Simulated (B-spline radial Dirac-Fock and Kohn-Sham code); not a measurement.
Relativistic shifts of the levels of Po⁷⁺

System: Po⁷⁺, configuration [Xe] 4f14 5d9.

Both columns are ΔSCF binding energies of the configuration average from an atomic code on a B-spline grid: non-relativistic Hartree-Fock with a point nucleus, and Dirac-Fock with a finite nucleus and the Coulomb interaction alone, averaged over the two j levels with weights 2j+1.

| shell | Hartree-Fock (eV) | Dirac-Fock (eV) | shift (eV) | shift (%) |
| --- | --- | --- | --- | --- |
| 1s | 83709.2 | 93735.9 | +10026.73 | +11.98 |
| 2s | 14389.2 | 17108.8 | +2719.57 | +18.90 |
| 2p | 13850.1 | 14775.0 | +924.84 | +6.68 |
| 3s | 3590.9 | 4279.4 | +688.44 | +19.17 |
| 3p | 3333.3 | 3595.6 | +262.24 | +7.87 |
| 4s | 922.1 | 1101.2 | +179.10 | +19.42 |
| 4p | 806.8 | 871.5 | +64.75 | +8.03 |
| 4f | 303.6 | 282.2 | -21.44 | -7.06 |
| 5s | 245.5 | 283.6 | +38.03 | +15.49 |
| 5p | 202.8 | 214.5 | +11.65 | +5.74 |
| 5d | 130.6 | 128.2 | -2.36 | -1.81 |

Relativity binds 1s, 2s, 2p, 3s, 3p, 4s, 4p, 5s, 5p more strongly, among those listed most of all 4s in relative terms, and 4f, 5d more weakly, because the contracted s and p shells screen the nucleus better.

Values without a named source are computed, but for edge energies of neutral atoms, which are taken from tables.
